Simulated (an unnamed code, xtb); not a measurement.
## C3H8O2SeSi: 4 structures ranked

4 gas-phase structures of C3H8O2SeSi, from a drawn sample of its isomers (lower ones may exist). Each was relaxed with GFN2-xTB; where two conformers were screened, the lower at r2SCAN-D4/def2-SVP is listed:

A. `C[Se][SiH]1OCCO1`, a singlet
B. `O[SiH](O)[Se]C1CC1`, a singlet
C. `C[Si]1([SeH])OCCO1`, a singlet
D. `C[Si@]1(O)OCC[Se]1`, a singlet

Problem. Which do you expect lowest at r2SCAN-D4/def2-SVP, and how would the others follow?

Solution. Calculated order at r2SCAN-D4/def2-SVP: D (0.0), C (14.0), A (29.6), B (29.9) kcal/mol. Less than 1 kcal/mol parts A and B, so the order within that pair means little.

Energies above the lowest of each column, in kcal/mol; the last columns are at PBE0-D3(BJ)/def2-SVP geometries and were run for some of them only (a dash: not run or not comparable):

```
structure  GFN2-xTB  HF/STO-3G  r2SCAN-D4/def2-SVP  PBE0-D3(BJ)/def2-SVP  CCSD(T)/def2-SVP + ΔMP2/def2-TZVPP
        D       0.0        0.4                 0.0                   0.0                                 0.0
        C       3.6        0.0                14.0                  12.7                                15.6
        A       0.2       10.8                29.6                  27.2                                29.3
        B      12.1       59.8                29.9                     –                                   –
```

CCSD(T)/def2-SVP + ΔMP2/def2-TZVPP puts D lowest of those it was run on; HF/STO-3G picks C. Flexible structures stand in one conformer each, not always the lowest. Frequencies (GFN2-xTB) were run for A, C, D alone. The ΔMP2 step shifts differences by up to 3.6 kcal/mol, which makes them less sure. ΔMP2 is the change of the MP2 energy from the smaller to the larger basis.

Over these structures GFN2-xTB departs from r2SCAN-D4/def2-SVP by 9.2 kcal/mol on average once a common shift is removed. The r2SCAN-D4/def2-SVP energy: about 2.5 s on a shared host (unnamed code).

Hardware for the timed runs behind this: 4 threads of Arm Neoverse V1. The machines were shared with other jobs. The unnamed code was a development build.
